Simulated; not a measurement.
All-electron atom: the vanadium ion V3+ in [Ne] 3s2 3p5.75 3d2 4f0.25 (fractional occupations, a model configuration). Calculated with a radial shooting solver on a logarithmic mesh with Libxc functionals: Dirac Kohn-Sham, PBE, spin-unpolarised, spherical densities, point nucleus; open shells fill j = l - 1/2 first.

Unscreened Slater integrals over Kohn-Sham orbitals (cm^-1). Large and small components are both included. Empty in this configuration: 3d5/2.

\begin{tabular}{lr}
integral & value \\ \hline
F0(4f5/2,4f5/2) & 41010 \\
F2(4f5/2,4f5/2) & 22366 \\
F4(4f5/2,4f5/2) & 14791 \\
F0(4f5/2,3d3/2) & 51764 \\
F2(4f5/2,3d3/2) & 6826.2 \\
G1(4f5/2,3d3/2) & 2957.9 \\
G3(4f5/2,3d3/2) & 1692.3 \\
F0(4f5/2,3p3/2) & 51880 \\
F2(4f5/2,3p3/2) & 5195.0 \\
G2(4f5/2,3p3/2) & 979.33 \\
G4(4f5/2,3p3/2) & 630.82 \\
F0(4f5/2,3p1/2) & 51882 \\
G2(4f5/2,3p1/2) & 952.57 \\
F0(4f5/2,3d5/2) & 51762 \\
F2(4f5/2,3d5/2) & 6849.8 \\
F4(4f5/2,3d5/2) & 2415.7 \\
G1(4f5/2,3d5/2) & 2976.1 \\
G3(4f5/2,3d5/2) & 1702.9 \\
G5(4f5/2,3d5/2) & 1165.7 \\
F0(3d3/2,3d3/2) & 174940 \\
F2(3d3/2,3d3/2) & 82824 \\
F0(3d3/2,3p3/2) & 186160 \\
F2(3d3/2,3p3/2) & 89533 \\
G1(3d3/2,3p3/2) & 111130 \\
G3(3d3/2,3p3/2) & 67729 \\
F0(3d3/2,3p1/2) & 186800 \\
G1(3d3/2,3p1/2) & 111600 \\
F0(3d3/2,3d5/2) & 174750 \\
F2(3d3/2,3d5/2) & 82745 \\
G2(3d3/2,3d5/2) & 82699 \\
G4(3d3/2,3d5/2) & 51844 \\
F0(3p3/2,3p3/2) & 200270 \\
F2(3p3/2,3p3/2) & 100890 \\
F0(3p3/2,3p1/2) & 201020 \\
G2(3p3/2,3p1/2) & 101200 \\
F0(3p3/2,3d5/2) & 185940 \\
F2(3p3/2,3d5/2) & 89436 \\
G1(3p3/2,3d5/2) & 111050 \\
G3(3p3/2,3d5/2) & 67676 \\
F0(3p1/2,3p1/2) & 201790 \\
F0(3p1/2,3d5/2) & 186580 \\
G3(3p1/2,3d5/2) & 67867 \\
F0(3d5/2,3d5/2) & 174560 \\
F2(3d5/2,3d5/2) & 82667 \\
F4(3d5/2,3d5/2) & 51824 \\
\end{tabular}

Cost: the run behind this needed 0.16 s on one thread (processor not recorded).
